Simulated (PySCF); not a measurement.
C₅H₆GeN₂.
Structure used (GFN2-xTB), in Å, numbered top down from 1:
```xyz
14
C5H6GeN2 angstrom
N      2.529   -2.008   -1.560
C      1.860   -1.205   -1.081
C      1.027   -0.265   -0.483
C      1.066    1.059   -0.734
C      0.124    1.911   -0.026
C     -0.724    1.337    0.834
Ge    -0.393   -0.616    0.855
N     -1.620   -1.769    0.191
H      1.757    1.505   -1.436
H      0.146    2.974   -0.223
H     -1.446    1.904    1.397
H      0.045   -1.210    2.168
H     -1.999   -1.558   -0.721
H     -2.372   -2.058    0.799
```

The closed-shell SCF was solved with PySCF and density fitting under several settings on one GFN2-xTB geometry (grid level 2 and gas phase unless stated).

```json
{"settings": "PBE0/pcSseg-1", "basis functions": "190", "SCF cycles": "13", "E (Eh)": "-2379.7308", "HOMO (eV)": "-7.15", "LUMO (eV)": "-2.49", "dipole (D)": "5.74"}
{"settings": "PBE0/def2-SVPD", "basis functions": "226", "SCF cycles": "13", "E (Eh)": "-2379.5193", "HOMO (eV)": "-7.19", "LUMO (eV)": "-2.53", "dipole (D)": "5.72"}
{"settings": "B97-2/pcSseg-1, grid level 4", "basis functions": "190", "SCF cycles": "13", "E (Eh)": "-2380.7830", "HOMO (eV)": "-6.91", "LUMO (eV)": "-2.52", "dipole (D)": "5.72"}
{"settings": "CAM-B3LYP/pcSseg-1", "basis functions": "190", "SCF cycles": "12", "E (Eh)": "-2380.3242", "HOMO (eV)": "-8.35", "LUMO (eV)": "-1.37", "dipole (D)": "5.75"}
{"settings": "PW91/STO-3G", "basis functions": "59", "SCF cycles": "16", "E (Eh)": "-2352.7872", "HOMO (eV)": "-2.58", "LUMO (eV)": "-0.27", "dipole (D)": "4.95"}
```

Q: Estimate the rows for these settings: (1) B3LYP/aug-cc-pVDZ; (2) PBE0/6-311G**, grid level 1.

A: 
| settings | basis functions | SCF cycles | E (Eh) | HOMO (eV) | LUMO (eV) | dipole (D) |
| --- | --- | --- | --- | --- | --- | --- |
| B3LYP/aug-cc-pVDZ | 251 | 13 | -2380.6547 | -6.93 | -2.69 | 5.71 |
| PBE0/6-311G**, grid level 1 | 206 | 12 | -2380.0174 | -7.06 | -2.40 | 5.70 |

Q: Over all rows, what range does the HOMO–LUMO gap span?

A: From 2.31 eV (PW91/STO-3G) to 6.98 eV (CAM-B3LYP/pcSseg-1). The functional of the narrowest has no exact exchange, that of the widest range-separated exact exchange.

Q: And the dipole moment?

A: From 4.95 D (PW91/STO-3G) to 5.75 D (CAM-B3LYP/pcSseg-1); the largest is 1.16 times the smallest, and the median is 5.72 D.

Q: Compare two rows with the functional PBE0: PBE0/6-311G**, grid level 1 and PBE0/pcSseg-1. Which energy is lower, and by how much?

A: PBE0/6-311G**, grid level 1 (206 functions) lies 0.2866 Eh or 180 kcal/mol below PBE0/pcSseg-1 (190 functions).

Cycle counts include a coarse-grid stage where the run had one. All basis functions are spherical, in the Pople sets too.

One conformer stands for the species.

Wall time of the runs with 14 atoms in the input: PW91/STO-3G NMR shielding, 14 s; CAM-B3LYP/pcSseg-1 NMR shielding, 38 s; PBE0/pcSseg-1 NMR shielding, 42 s; B97-2/pcSseg-1 NMR shielding, 43 s; TDDFT PBE0/def2-SVPD, 51 s; B3LYP/aug-cc-pVDZ NMR shielding, 56 s; PBE0/6-311G** indirect spin-spin coupling, 56 s. They ran on one thread of Arm Neoverse V1. The times give a sense of scale, and aren't a controlled comparison. The hosts were shared, so the times are rough.
